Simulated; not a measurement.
# Four-centre ligand exchange

Start structure (CH6BBrO, singlet), relaxed at PBE0-D4/def2-TZVP:

```tsv
atom	x (Å)	y (Å)	z (Å)
B1	-0.9946	0.1309	-0.8644
Br2	0.2428	-0.5270	-2.3280
H3	-1.6031	1.0942	-1.2288
H4	-1.5931	-0.7695	-0.3511
H5	0.5931	1.2979	-0.1489
O6	-0.0201	0.6832	0.2779
C7	0.7249	-0.3031	1.0250
H8	1.3470	0.2181	1.7506
H9	-0.0171	-0.9172	1.5272
H10	1.3200	-0.9075	0.3406
```

The step: BH₂Br ([BH2][Br]) + CH₄O ([CH3][OH]) → CH₅BO ([BH2][O][CH3]) + HBr; bonds formed: Br2–H5; dative contacts that become bonds: B1–O6; bonds broken: B1–Br2, H5–O6. Basis: def2-TZVPP and def2-QZVPP; cores frozen in the correlated methods. Filled d shells of the heavier atoms are correlated. The def2 sets are not built for correlating such inner shells, so the correlated values are less sure here. Extrapolation: Hartree–Fock as exp(−7.88 √X), correlation as X^−2.97. Energies below are by CCSD(T) at an estimated basis limit (MP2 extrapolated from triple and quadruple zeta, plus CCSD(T) − MP2 in triple zeta).

What are the electronic barrier and the energy of the step, from the start structure to the end structure? (An estimate is asked for; the value comes from the calculation.)

Computed: Barrier 83.8 kJ/mol; step energy 4.5 kJ/mol (uphill); reverse barrier, their difference, 79.2 kJ/mol. Barrier and step energy count from the start structure, the reverse barrier from the end structure.

The saddle point: One imaginary mode of 983i cm⁻¹.
```csv
pair,start (Å),saddle (Å),end (Å)
B1–O6,1.60,1.45,1.35
Br2–H5,2.86,1.65,1.44
B1–Br2,2.03,2.54,4.25
H5–O6,0.97,1.27,1.87
```

Zero-point energy (harmonic, PBE0-D4): ZPE is 205.2 kJ/mol at the start and 186.0 kJ/mol at the saddle, so the barrier goes from 83.8 to 64.6 kJ/mol.

First-order rate constant out of the start structure at 498 K by transition-state theory, with harmonic vibrational free energies alone and no tunnelling: ΔA‡ = 65.2 kJ/mol, so k = (kB T/h) exp(−ΔA‡/kB T) ≈ 10^6 s⁻¹ (an order of magnitude at best: rotation, the number of equivalent paths and anharmonicity are left out).

The T1 diagnostic stays at or below 0.011.

The step is the kind of ligand exchange by which a precursor binds to a hydroxyl group, or is hydrolysed, in atomic layer deposition of oxides.

Labels in which every atom is bracketed show which atoms are joined, not bond orders.

For scale, one of the runs: CCSD(T)/def2-TZVPP, 225 basis functions (an equivalent command: `dft run in.yaml --threads 4`). Hardware: 4 CPU threads, shared host. Wall time 110 s; peak host memory 3.9 GiB.
